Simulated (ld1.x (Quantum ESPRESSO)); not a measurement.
**Pseudopotential generation for ruthenium (Ru): ultrasoft, LDA (PZ), fully relativistic.**

Ru, ultrasoft, made with ld1.x (Quantum ESPRESSO) 7.5 (LDA (PZ), fully relativistic). Core [Ar] 3d10, reference 4s2 4p6 4d7 5s0 5p1. Waves: 4s (bound): rcut 1.80, rcutus 2.00 bohr; 5s (bound, empty): rcut 1.80, rcutus 2.00 bohr; 4p (bound): rcut 1.90, rcutus 2.05 bohr; 5p (bound): rcut 1.90, rcutus 2.05 bohr; 4d (bound): rcut 1.65, rcutus 2.20 bohr; 4d channel at 1.55 Ry: rcut 1.65, rcutus 2.20 bohr; 4f channel at 0.35 Ry: rcut 1.65, rcutus 2.15 bohr; 4f channel at 2.85 Ry: rcut 1.65, rcutus 2.15 bohr. Local part: all-electron potential smoothed inside 1.70 bohr (lloc = -1). Core correction: Bessel-smoothed model core, default radius (core density twice the valence density). Augmentation charge: PSQ, radius 1.80 bohr.

Open shells are filled in proportion to 2j + 1 (rel_dist='average').

Is the overlap operator S = 1 + Σ q|β⟩⟨β| positive definite (Bessel basis up to 400 Ry)?

No: its lowest eigenvalue is -5.792, in the p1/2 channel, so the generalised eigenproblem breaks down once the basis is large enough.

Its largest configuration-test error is -64 meV (4s2 4p6 4d7 5s1 5p0). Test run stopped at test 7 of 7 (negative rho), 1 before it not solved. Not counted: 4s2 4p6 4d5 5s0 5p0 (solver errors, printed error -1502 eV).

The ghost test of this file was not conclusive. Its overlap operator is not positive definite in a basis up to 400 Ry (lowest eigenvalue p1/2 -5.79, p3/2 -2.47, d3/2 -0.09, d5/2 -0.09), so the file is unfit for use: the generalised eigenproblem breaks down once the basis is large enough, and its test numbers describe a broken file.

Run time: the calculation behind this took 3.4 s (wall time) on one thread (processor not recorded).
